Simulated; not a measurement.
Reaction (formal exchange of groups at a Zn–Si bond): `C[SiH](F)[ZnH]` + `COC` → `CO[CH2][ZnH]` + `C[SiH2]F`

Gas-phase electronic energies from the program, PBE0-D4/def2-TZVP geometries. CCSD(T)/CBS is the MP2 limit (def2-TZVPP, def2-QZVPP) plus CCSD(T) − MP2 in def2-TZVPP, frozen cores. DFT in def2-TZVPP. Scalar relativity is left out up to krypton. One conformer a species, not always the lowest.

`C[SiH](F)[ZnH]`:

```xyz
9

C    -1.297   -0.374   -0.334
Si    0.154    0.272    0.650
F     0.326   -0.683    1.947
Zn    2.244    0.321   -0.529
H    -1.498    0.289   -1.181
H    -1.105   -1.375   -0.728
H    -2.196   -0.414    0.286
H    -0.227    1.614    1.189
H     3.599    0.350   -1.299
```

`COC`:

Cartesian coordinates in Å:
```
C 0.006 -0.719 -0.912
O 0.678 -0.395 0.271
C 0.073 0.673 0.944
H -1.034 -1.019 -0.717
H 0.533 -1.554 -1.374
H -0.007 0.127 -1.614
H -0.963 0.438 1.226
H 0.651 0.865 1.848
H 0.063 1.584 0.328
```

`CO[CH2][ZnH]`:

```xyz
10

C    -1.129   -1.037   -0.566
O    -0.028   -0.181   -0.693
C     0.347    0.403    0.542
Zn    1.892    1.564    0.191
H    -1.354   -1.444   -1.554
H    -0.914   -1.867    0.122
H    -2.013   -0.500   -0.191
H     0.590   -0.381    1.278
H    -0.496    0.971    0.969
H     3.105    2.473   -0.097
```

`C[SiH2]F`:

Cartesian coordinates in Å:
```
C -0.222 -0.693 0.663
Si 0.230 0.590 -0.595
F -0.871 1.757 -0.584
H -1.198 -1.132 0.443
H 0.520 -1.497 0.662
H -0.256 -0.264 1.667
H 1.541 1.217 -0.288
H 0.256 0.022 -1.967
```

Question: Is it downhill or uphill in electronic energy at CCSD(T)/CBS, and by how much? (Best estimate.)

Answer: The calculation gave: Uphill: ΔE = +33.4 kJ/mol.

Question: What do these levels give: PBE-D4, PBE0-D4, HF/def2-TZVPP, MP2/def2-TZVPP, CCSD(T)/def2-TZVPP, HF/def2-QZVPP? (An estimate is asked.)

Answer: the program gave: PBE-D4 44.2, PBE0-D4 44.4, HF/def2-TZVPP 41.3, MP2/def2-TZVPP 24.7, CCSD(T)/def2-TZVPP 31.1, HF/def2-QZVPP 40.3 kJ/mol.

Largest T1 diagnostic among the species: 0.014.

In def2-TZVPP, CCSD(T) changes the Hartree–Fock value by −10.3 kJ/mol (the triples alone add −1.3 kJ/mol) and MP2 changes it by −16.7 kJ/mol.

Wall times of runs on species here (8 to 10 atoms): PBE-D4/def2-TZVPP single point (4 runs), 1.1 to 1.9 s each on 2 to 4 threads; MP2/def2-QZVPP single point (2 runs), 7 to 11 s each on 2 to 4 threads; CCSD(T)/def2-TZVPP single point (2 runs), 1.9 to 17 s each on 2 to 4 threads, plus one NVIDIA H100 GPU for one of the runs; PBE0-D4/def2-TZVP vibrational analysis (3 runs), 36 to 98 s each on 2 to 4 threads. They ran on various AMD EPYC and Arm Neoverse processors (where recorded). Some hosts and some GPUs were shared with other jobs. The program was a development build.
